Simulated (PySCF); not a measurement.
**C$_{6}$H$_{12}$O: calculation and literature**

Geometry (Å), atoms numbered from 1 in this order:
```xyz
19

C     3.513    0.088   -0.181
C     2.863   -0.839    0.506
O     1.533   -0.974    0.701
C     0.681   -0.015    0.105
C    -0.757   -0.371    0.464
C    -1.753    0.614   -0.140
C    -3.189    0.254    0.218
H     3.025    0.893   -0.698
H     4.584    0.057   -0.242
H     3.383   -1.639    1.017
H     0.815   -0.022   -0.985
H     0.929    0.989    0.477
H    -0.966   -1.380    0.104
H    -0.853   -0.380    1.551
H    -1.530    1.621    0.223
H    -1.640    0.621   -1.226
H    -3.882    0.968   -0.222
H    -3.437   -0.738   -0.153
H    -3.327    0.261    1.296
```

A single conformation, rapidly exchanging positions averaged, non-relativistic, gas phase. NMR shieldings at PBE0/pcSseg-1/GIAO; geometry: GFN2-xTB; PySCF 2.14.

Reference values: measured (solution, not stated per compound (mostly CDCl3 or CCl4); Pretsch, Buehlmann, Badertscher, Structure Determination of Organic Compounds, 4th ed. (2009)).
```csv
atoms,quantity,reference,computed,"computed, scaled"
H11/H12,δ ¹H,3.68,3.60,3.49
H13/H14,δ ¹H,1.61,1.73,1.72
H15/H16,δ ¹H,1.39,1.23,1.25
H17/H18/H19,δ ¹H,0.94,1.14,1.16
```

Reference values: estimated from measurements, as parent shift plus tabulated substituent increment (solution, not stated per compound (mostly CDCl3 or CCl4); Pretsch, Buehlmann, Badertscher, Structure Determination of Organic Compounds, 4th ed. (2009)).
```tsv
atoms	quantity	reference	computed	computed, scaled
C2	δ ¹³C	151.4	160.2	154.0
C1	δ ¹³C	82.9	86.6	82.2
```

Computed shifts are σ(ref) − σ with the named reference compound (TMS for H and C) calculated as an isolated molecule at the same level. The measured values may be among those fitted. Shieldings were converted by linear fits to measured shifts (mostly CDCl3, TMS scale, for H and C): ¹³C (scatter 2.1 ppm rms, 2.3 ppm with the 13 outliers that the fit left out); ¹H (scatter 0.17 ppm rms, 0.18 ppm with the 4 outliers that the fit left out). A few per cent of atoms miss by over 2 rms, more outside the fitted compound classes.

**Question.** How far are the unscaled ¹H shifts from the references?

**Answer.** Mean signed difference +0.02 ppm, mean absolute 0.14 ppm over 4 comparisons; the largest is +0.20 ppm at H17/H18/H19 (hydrogen on a methyl carbon).

**Question.** How far are the unscaled ¹³C shifts from the references?

**Answer.** Mean signed difference +6.25 ppm, mean absolute 6.25 ppm over 2 comparisons; the largest is +8.8 ppm at C2 (alkene carbon bearing oxygen).

Time and hardware: the PBE0/pcSseg-1 NMR shielding run behind this (19 atoms in its input) took 40 s (wall time) on one thread (processor not recorded).
